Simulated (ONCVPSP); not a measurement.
**PBEsol ONCV dataset for tungsten (W), fully relativistic all-electron reference.**

The input file (ONCVPSP 4.0.1):

```
# ATOM AND REFERENCE CONFIGURATION
# atsym  z   nc   nv     iexc    psfile
  W 74.00   10    4  -116133      upf
#
#   n    l    f
    1    0    2.00
    2    0    2.00
    2    1    6.00
    3    0    2.00
    3    1    6.00
    3    2   10.00
    4    0    2.00
    4    1    6.00
    4    2   10.00
    4    3   14.00
    5    0    2.00
    5    1    6.00
    5    2    4.00
    6    0    1.50
#
# PSEUDOPOTENTIAL AND OPTIMIZATION
# lmax
    2
#
#   l,   rc,      ep,       ncon, nbas, qcut
    0    1.60    0.00    3    7    7.20
    1    1.25    0.00    3    5    6.10
    2    2.60    0.00    4    8    5.60
#
# LOCAL POTENTIAL
# lloc, lpopt,  rc(5),   dvloc0
    4    5    1.20    0.00
#
# VANDERBILT-KLEINMAN-BYLANDER PROJECTORs
# l, nproj, debl
    0    2    1.50
    1    2    3.90
    2    2    1.90
#
# MODEL CORE CHARGE
# icmod, fcfact, rcfact
    0    0.00    0.00
#
# LOG DERIVATIVE ANALYSIS
# epsh1, epsh2, depsh
   -5.00    5.00    0.04
#
# OUTPUT GRID
# rlmax, drl
    6.00    0.01
#
# TEST CONFIGURATIONS
# ncnf
    4
# nvcnf
#   n    l    f
    4
    5    0    2.00
    5    1    6.00
    5    2    4.00
    6    0    2.00
#
    4
    5    0    2.00
    5    1    6.00
    5    2    4.00
    6    0    1.00
#
    4
    5    0    2.00
    5    1    6.00
    5    2    4.00
    6    0    0.00
#
    4
    5    0    2.00
    5    1    6.00
    5    2    5.00
    6    0    0.00
#
```

Command:

```bash
oncvpspr.x < W.dat > W.out
```

Resulting log (shortened: citation, most of the input echo, consistency checks and plot data are left out):

```
ONCVPSP  (Optimized Norm-Conservinng Vanderbilt PSeudopotential)
relativistic version 4.0.1

test_data: must have ncon+3 <= nbas <= ncon+5, l=   1
 for nproj=2
ERROR: test_data found   1 ERROR; stopping
```

The run stopped because the input breaks a rule of the program on the basis size: nbas must lie between ncon + 3 and ncon + 5.

The run took about 0.01 s on one core of a shared server CPU.
